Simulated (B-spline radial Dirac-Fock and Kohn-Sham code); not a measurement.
Run log: Ra

ΔSCF core binding energies without Breit or QED terms, calculated with a radial finite-basis atomic code. Keys: rel is the Hamiltonian (dirac, or spin-free x2c and nr, where L3 and M5 stand for the whole 2p and 3d shells), method is hf or an exchange,correlation pair (spin-unpolarised, also for the hole states), nuc the nuclear model, radius_factor scales its radius, rmax is the box in bohr, h the logarithmic mesh step, order the B-spline order, points the quadrature points per cell, c_factor scales the speed of light, and damp, ndamp, maxit and tol steer the iteration. The run stops when the commutator error falls below 10·tol·max(1, Z/10), or the numerical noise floor, and the energy has settled to about 1e-8 Ha; the virial ratio is −V/T.

Input (task.json):

```json
{"items": [{"Z": 88, "q": 0, "cfg": [[1, 0, 2], [2, 0, 2], [2, 1, 6], [3, 0, 2], [3, 1, 6], [3, 2, 10], [4, 0, 2], [4, 1, 6], [4, 2, 10], [4, 3, 14], [5, 0, 2], [5, 1, 6], [5, 2, 10], [6, 0, 2], [6, 1, 6], [7, 0, 2]], "A": 226, "rrms": 5.7211, "do": "settings", "holes": ["K", "L3", "M5"],
  "settings": [{"rel": "dirac", "method": "pw91,pw91", "nuc": "fermi", "radius_factor": 1.0, "rmax": 45.0, "h": 0.3, "order": 8, "points": 10, "c_factor": 1.0, "maxit": 60, "damp": 0.5, "ndamp": 3, "tol": 1e-08}]}]}
```

Command: `python xray2_run.py task.json out`

Ground-state iterations:

```
iter   energy (Ha)        error
   1   -25039.57613425  3.52e+00
   2   -25040.54901343  1.94e-01
   3   -25040.84568283  5.72e-02
   4   -25040.85829119  2.55e-02
   5   -25040.85901345  3.61e-03
   6   -25040.85917800  1.47e-03
   7   -25040.85920423  5.97e-05
   8   -25040.85920427  1.90e-05
   9   -25040.85920428  5.06e-06
  10   -25040.85920428  1.50e-06
  11   -25040.85920428  4.15e-08
```

The ground state converged in 11 iterations, with total energy -25040.85920 Ha, virial ratio 1.83574 and highest orbital energy -3.31 eV. ΔSCF binding energies: K (1s) 104626.4 eV, L3 (2p3/2) 15449.9 eV, M5 (3d5/2) 3094.9 eV.
